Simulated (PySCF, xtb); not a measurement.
bifluoride (F2H), SMILES F.[F-] (of its parts, which are bonded in the computed structure), charge -1, multiplicity 1.

GFN2-xTB (xtb 6.7.1) at its own geometry gives an orbital gap of 17.44 eV.

The structure is a stationary point at PBE-D3(BJ)/def2-TZVPD.

### Question
What does PySCF with PBE/def2-TZVPD give? (An estimate is asked for; the answer gives what the named calculation found.)

### Answer
gap 6.46 eV (levels -1.03 and 5.42 eV).
